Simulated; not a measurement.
Computed with an electronic-structure code on PBE0-D4/def2-TZVP structures; ΔE is electronic, products minus reactants. CCSD(T)/CBS adds triple-zeta CCSD(T) − MP2 to the extrapolated MP2 energy (def2 sets, frozen cores). DFT in def2-TZVPP. For Ga outer-core shells are correlated without core-valence functions, which leaves a few kJ/mol of doubt a bond. Scalar relativity is left out up to krypton. One conformer a species, not always the lowest.

`C[SiH2][AlH][S][AlH2]` + `[OH][GaH2]` → `C[SiH2][O][GaH2]` + `[AlH2][S][AlH2]`  (cleavage of the Si–Al bond)

```
        level  ΔE (kcal/mol)
      BLYP-D4          -23.4
       B2PLYP          -26.1
       revPBE          -18.2
HF/def2-TZVPP          -32.9
```

(1) What does CCSD(T)/CBS give? (Estimate.)

Largest T1 diagnostic among the species: 0.015.

Answers

(1) The program gave: -24.4 kcal/mol. The listed levels differ from it by 1.0, -1.7, 6.2, -8.5 kcal/mol.

Leaving LDA and LC-ωPBE aside and taking each functional with its dispersion term where it has one, the values, not all of them listed here, spread over 10.1 kcal/mol, from BHLYP-D4 to PBE-D4. From BLYP to BHLYP (50 % exact exchange), in def2-TZVPP and without D4, ΔE moves by −4.8 kcal/mol.

CCSD(T)/CBS has its own doubt, a few kJ/mol and more with outer-core shells, so smaller differences from it don't rank the levels.

Wall-clock times of runs on species here (5 to 13 atoms): BLYP-D4/def2-TZVPP single point (4 runs), 1.5 to 3.6 s each; PBE0-D4/def2-TZVP vibrational analysis (4 runs), 63 s to 4.6 min each. They ran on 2 to 4 threads of Arm Neoverse V1 or Arm Neoverse V2 (where recorded). Some hosts were shared, and the program was a development build.
